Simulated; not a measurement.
# A relaxation, step by step

CH$_{6}$F$_{2}$OSi, singlet, PBE0-D4/def2-TZVP. Settings:

```yaml
hamiltonian: {xc: pbe0, dispersion: d4}
relax: {f_tol: 0.005, max_steps: 200}
```

Start, a step off a saddle point along its unstable mode:

Si1  (-0.537, 0.647, -0.922)
H2  (1.280, 0.878, -1.290)
F3  (-0.560, -0.337, -2.173)
F4  (-1.942, 0.348, -0.239)
H5  (-0.724, 2.086, -1.305)
H6  (1.302, 0.534, -0.609)
O7  (0.428, 0.137, 0.409)
C8  (0.222, -0.884, 1.349)
H9  (0.505, -1.849, 0.925)
H10  (0.851, -0.675, 2.219)
H11  (-0.826, -0.885, 1.635)
(Å)

```tsv
step	energy less the last (meV)	largest force component (eV/Å)
1	1652.0	2.021
6	75.2	0.286
11	10.3	0.015
16	8.8	0.062
21	8.0	0.090
26	7.5	0.045
31 (rejected trial)	9.3	0.334
36	6.2	0.058
41	4.8	0.049
46	3.0	0.107
51 (rejected trial)	2.5	0.067
56	1.7	0.054
61 (rejected trial)	1.1	0.022
66	0.8	0.063
71 (rejected trial)	0.4	0.048
76	0.1	0.009
81	0.0	0.003
```

Step 41, positions (Å) and forces (eV/Å):

```json
{"atom": "Si1", "x": "-1.271", "y": "0.491", "z": "-0.685", "Fx": "0.006", "Fy": "-0.007", "Fz": "0.013"}
{"atom": "H2", "x": "2.955", "y": "0.936", "z": "-1.161", "Fx": "-0.048", "Fy": "-0.005", "Fz": "0.032"}
{"atom": "F3", "x": "-1.251", "y": "-0.638", "z": "-1.797", "Fx": "0.000", "Fy": "0.009", "Fz": "0.012"}
{"atom": "F4", "x": "-2.666", "y": "0.332", "z": "0.053", "Fx": "0.015", "Fy": "0.002", "Fz": "-0.008"}
{"atom": "H5", "x": "-1.173", "y": "1.813", "z": "-1.305", "Fx": "-0.002", "Fy": "-0.003", "Fz": "0.000"}
{"atom": "H6", "x": "2.312", "y": "0.881", "z": "-0.782", "Fx": "0.049", "Fy": "0.005", "Fz": "-0.030"}
{"atom": "O7", "x": "-0.051", "y": "0.308", "z": "0.348", "Fx": "-0.023", "Fy": "-0.010", "Fz": "-0.011"}
{"atom": "C8", "x": "0.224", "y": "-0.815", "z": "1.167", "Fx": "0.003", "Fy": "0.002", "Fz": "0.005"}
{"atom": "H9", "x": "0.441", "y": "-1.697", "z": "0.559", "Fx": "-0.001", "Fy": "0.006", "Fz": "0.008"}
{"atom": "H10", "x": "1.099", "y": "-0.579", "z": "1.774", "Fx": "-0.012", "Fy": "-0.005", "Fz": "-0.011"}
{"atom": "H11", "x": "-0.618", "y": "-1.033", "z": "1.830", "Fx": "0.013", "Fy": "0.005", "Fz": "-0.011"}
```

Step 46, positions (Å) and forces (eV/Å):

| atom | x | y | z | Fx | Fy | Fz |
| --- | --- | --- | --- | --- | --- | --- |
| Si1 | -1.358 | 0.465 | -0.709 | -0.036 | -0.044 | 0.017 |
| H2 | 3.106 | 0.915 | -0.819 | -0.106 | -0.002 | 0.027 |
| F3 | -1.482 | -0.721 | -1.756 | 0.009 | 0.045 | 0.044 |
| F4 | -2.678 | 0.392 | 0.169 | 0.060 | 0.007 | -0.040 |
| H5 | -1.283 | 1.749 | -1.407 | -0.001 | -0.008 | 0.005 |
| H6 | 2.377 | 0.895 | -0.642 | 0.107 | 0.003 | -0.025 |
| O7 | -0.048 | 0.293 | 0.210 | -0.036 | 0.000 | -0.023 |
| C8 | 0.270 | -0.789 | 1.067 | 0.008 | -0.026 | 0.032 |
| H9 | 0.380 | -1.717 | 0.498 | -0.003 | 0.033 | 0.026 |
| H10 | 1.218 | -0.559 | 1.557 | -0.041 | -0.015 | -0.022 |
| H11 | -0.502 | -0.923 | 1.832 | 0.040 | 0.008 | -0.040 |

Step 76, positions (Å) and forces (eV/Å):

```csv
atom,x,y,z,Fx,Fy,Fz
Si1,-1.384,0.412,-0.756,-0.009,-0.003,0.000
H2,3.130,1.243,-0.401,0.002,0.001,0.000
F3,-1.890,-0.869,-1.541,0.001,0.002,0.001
F4,-2.521,0.735,0.301,0.003,0.000,-0.002
H5,-1.216,1.536,-1.678,0.001,0.001,-0.001
H6,2.397,1.099,-0.418,-0.002,0.000,0.000
O7,0.017,0.122,-0.025,0.003,-0.001,0.002
C8,0.301,-0.876,0.939,0.001,0.001,-0.001
H9,0.112,-1.874,0.537,-0.001,-0.003,-0.002
H10,1.356,-0.795,1.203,0.003,0.001,0.000
H11,-0.302,-0.731,1.840,-0.002,0.001,0.003
```

Last step (81):

Si1  (-1.385, 0.406, -0.763)
H2  (3.120, 1.282, -0.349)
F3  (-1.944, -0.878, -1.506)
F4  (-2.488, 0.786, 0.310)
H5  (-1.207, 1.503, -1.714)
H6  (2.391, 1.123, -0.390)
O7  (0.024, 0.094, -0.056)
C8  (0.307, -0.889, 0.924)
H9  (0.090, -1.891, 0.546)
H10  (1.368, -0.823, 1.165)
H11  (-0.275, -0.713, 1.832)
(Å)

Hardware: 8 CPU threads of an Intel Xeon 6975P-C, shared host. Wall time about 75 s.
